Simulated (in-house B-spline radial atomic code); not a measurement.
Orbital energies and mean radii along the 49-electron series, configuration 1s2 2s2 2p6 3s2 3p6 3d10 4s2 4p6 4d10 4f5/2(3). The effective charge is n√(-2ε), a non-relativistic measure. Computed with a radial B-spline atomic code at the basis-set limit: Dirac-Hartree-Fock, jj configuration that fills j = l - 1/2 first, finite nuclei.

For ions that NIST doesn't list, the configuration is carried over from the isoelectronic series.

```json
{"ion": "Es50+", "Z": "99", "energy of 4d3/2 (Eh)": "-115.51", "mean radius of 4d3/2 (bohr)": "0.2861", "energy of 4f5/2 (Eh)": "-99.913", "mean radius of 4f5/2 (bohr)": "0.26735", "energy of 3d5/2 (Eh)": "-248.01", "mean radius of 3d5/2 (bohr)": "0.12703", "energy of 4s1/2 (Eh)": "-148.54", "mean radius of 4s1/2 (bohr)": "0.27118", "effective charge of 4d3/2": "60.798"}
{"ion": "Fm51+", "Z": "100", "energy of 4d3/2 (Eh)": "?", "mean radius of 4d3/2 (bohr)": "?", "energy of 4f5/2 (Eh)": "?", "mean radius of 4f5/2 (bohr)": "?", "energy of 3d5/2 (Eh)": "?", "mean radius of 3d5/2 (bohr)": "?", "energy of 4s1/2 (Eh)": "?", "mean radius of 4s1/2 (bohr)": "?", "effective charge of 4d3/2": "?"}
{"ion": "Md52+", "Z": "101", "energy of 4d3/2 (Eh)": "?", "mean radius of 4d3/2 (bohr)": "?", "energy of 4f5/2 (Eh)": "?", "mean radius of 4f5/2 (bohr)": "?", "energy of 3d5/2 (Eh)": "?", "mean radius of 3d5/2 (bohr)": "?", "energy of 4s1/2 (Eh)": "?", "mean radius of 4s1/2 (bohr)": "?", "effective charge of 4d3/2": "?"}
{"ion": "No53+", "Z": "102", "energy of 4d3/2 (Eh)": "-127.83", "mean radius of 4d3/2 (bohr)": "0.27355", "energy of 4f5/2 (Eh)": "-111.14", "mean radius of 4f5/2 (bohr)": "0.25516", "energy of 3d5/2 (Eh)": "-270.71", "mean radius of 3d5/2 (bohr)": "0.12248", "energy of 4s1/2 (Eh)": "-164.73", "mean radius of 4s1/2 (bohr)": "0.25816", "effective charge of 4d3/2": "63.958"}
{"ion": "Lr54+", "Z": "103", "energy of 4d3/2 (Eh)": "-132.08", "mean radius of 4d3/2 (bohr)": "0.2696", "energy of 4f5/2 (Eh)": "-115.01", "mean radius of 4f5/2 (bohr)": "0.25134", "energy of 3d5/2 (Eh)": "-278.5", "mean radius of 3d5/2 (bohr)": "0.12103", "energy of 4s1/2 (Eh)": "-170.37", "mean radius of 4s1/2 (bohr)": "0.254", "effective charge of 4d3/2": "65.012"}
{"ion": "Rf55+", "Z": "104", "energy of 4d3/2 (Eh)": "-136.4", "mean radius of 4d3/2 (bohr)": "0.26574", "energy of 4f5/2 (Eh)": "-118.94", "mean radius of 4f5/2 (bohr)": "0.24763", "energy of 3d5/2 (Eh)": "-286.4", "mean radius of 3d5/2 (bohr)": "0.11961", "energy of 4s1/2 (Eh)": "-176.14", "mean radius of 4s1/2 (bohr)": "0.24993", "effective charge of 4d3/2": "66.066"}
{"ion": "Db56+", "Z": "105", "energy of 4d3/2 (Eh)": "-140.79", "mean radius of 4d3/2 (bohr)": "0.26199", "energy of 4f5/2 (Eh)": "-122.94", "mean radius of 4f5/2 (bohr)": "0.24404", "energy of 3d5/2 (Eh)": "-294.4", "mean radius of 3d5/2 (bohr)": "0.11823", "energy of 4s1/2 (Eh)": "-182.04", "mean radius of 4s1/2 (bohr)": "0.24593", "effective charge of 4d3/2": "67.121"}
{"ion": "Sg57+", "Z": "106", "energy of 4d3/2 (Eh)": "-145.25", "mean radius of 4d3/2 (bohr)": "0.25833", "energy of 4f5/2 (Eh)": "-127", "mean radius of 4f5/2 (bohr)": "0.24054", "energy of 3d5/2 (Eh)": "-302.52", "mean radius of 3d5/2 (bohr)": "0.11688", "energy of 4s1/2 (Eh)": "-188.08", "mean radius of 4s1/2 (bohr)": "0.24202", "effective charge of 4d3/2": "68.176"}
{"ion": "Bh58+", "Z": "107", "energy of 4d3/2 (Eh)": "-149.78", "mean radius of 4d3/2 (bohr)": "0.25476", "energy of 4f5/2 (Eh)": "-131.13", "mean radius of 4f5/2 (bohr)": "0.23715", "energy of 3d5/2 (Eh)": "-310.74", "mean radius of 3d5/2 (bohr)": "0.11555", "energy of 4s1/2 (Eh)": "-194.26", "mean radius of 4s1/2 (bohr)": "0.23817", "effective charge of 4d3/2": "69.231"}
{"ion": "Hs59+", "Z": "108", "energy of 4d3/2 (Eh)": "-154.38", "mean radius of 4d3/2 (bohr)": "0.25129", "energy of 4f5/2 (Eh)": "-135.32", "mean radius of 4f5/2 (bohr)": "0.23385", "energy of 3d5/2 (Eh)": "-319.08", "mean radius of 3d5/2 (bohr)": "0.11426", "energy of 4s1/2 (Eh)": "-200.58", "mean radius of 4s1/2 (bohr)": "0.2344", "effective charge of 4d3/2": "70.287"}
{"ion": "Mt60+", "Z": "109", "energy of 4d3/2 (Eh)": "?", "mean radius of 4d3/2 (bohr)": "?", "energy of 4f5/2 (Eh)": "?", "mean radius of 4f5/2 (bohr)": "?", "energy of 3d5/2 (Eh)": "?", "mean radius of 3d5/2 (bohr)": "?", "energy of 4s1/2 (Eh)": "?", "mean radius of 4s1/2 (bohr)": "?", "effective charge of 4d3/2": "?"}
{"ion": "Ds61+", "Z": "110", "energy of 4d3/2 (Eh)": "-163.81", "mean radius of 4d3/2 (bohr)": "0.24459", "energy of 4f5/2 (Eh)": "-143.9", "mean radius of 4f5/2 (bohr)": "0.22751", "energy of 3d5/2 (Eh)": "-336.07", "mean radius of 3d5/2 (bohr)": "0.11175", "energy of 4s1/2 (Eh)": "-213.64", "mean radius of 4s1/2 (bohr)": "0.22707", "effective charge of 4d3/2": "72.401"}
{"ion": "Rg62+", "Z": "111", "energy of 4d3/2 (Eh)": "-168.63", "mean radius of 4d3/2 (bohr)": "0.24136", "energy of 4f5/2 (Eh)": "-148.28", "mean radius of 4f5/2 (bohr)": "0.22447", "energy of 3d5/2 (Eh)": "-344.73", "mean radius of 3d5/2 (bohr)": "0.11054", "energy of 4s1/2 (Eh)": "-220.4", "mean radius of 4s1/2 (bohr)": "0.22349", "effective charge of 4d3/2": "73.459"}
{"ion": "Cn63+", "Z": "112", "energy of 4d3/2 (Eh)": "-173.52", "mean radius of 4d3/2 (bohr)": "0.2382", "energy of 4f5/2 (Eh)": "-152.73", "mean radius of 4f5/2 (bohr)": "0.22151", "energy of 3d5/2 (Eh)": "-353.5", "mean radius of 3d5/2 (bohr)": "0.10935", "energy of 4s1/2 (Eh)": "-227.32", "mean radius of 4s1/2 (bohr)": "0.21998", "effective charge of 4d3/2": "74.517"}
```

Task: Fill in the row of Fm51+.

Result: energy of 4d3/2 (Eh): -119.55; mean radius of 4d3/2 (bohr): 0.2818; energy of 4f5/2 (Eh): -103.59; mean radius of 4f5/2 (bohr): 0.26316; energy of 3d5/2 (Eh): -255.47; mean radius of 3d5/2 (bohr): 0.12548; energy of 4s1/2 (Eh): -153.82; mean radius of 4s1/2 (bohr): 0.26675; effective charge of 4d3/2: 61.851.

Task: Fill in the row of Md52+.

Result: energy of 4d3/2 (Eh): -123.66; mean radius of 4d3/2 (bohr): 0.27762; energy of 4f5/2 (Eh): -107.33; mean radius of 4f5/2 (bohr): 0.25909; energy of 3d5/2 (Eh): -263.03; mean radius of 3d5/2 (bohr): 0.12396; energy of 4s1/2 (Eh): -159.21; mean radius of 4s1/2 (bohr): 0.26241; effective charge of 4d3/2: 62.904.

Task: Fill in the row of Mt60+.

Result: energy of 4d3/2 (Eh): -159.06; mean radius of 4d3/2 (bohr): 0.2479; energy of 4f5/2 (Eh): -139.58; mean radius of 4f5/2 (bohr): 0.23064; energy of 3d5/2 (Eh): -327.52; mean radius of 3d5/2 (bohr): 0.11299; energy of 4s1/2 (Eh): -207.03; mean radius of 4s1/2 (bohr): 0.2307; effective charge of 4d3/2: 71.344.

Task: How does the screening of 4d3/2 change?

Result: Z less the effective charge goes from 38.20 at Z = 99 to 37.48 at Z = 112.

Cost: 14 timed runs behind this took 0.41 to 1.5 s of wall time each (median 0.65 s), on one thread (processor not recorded).
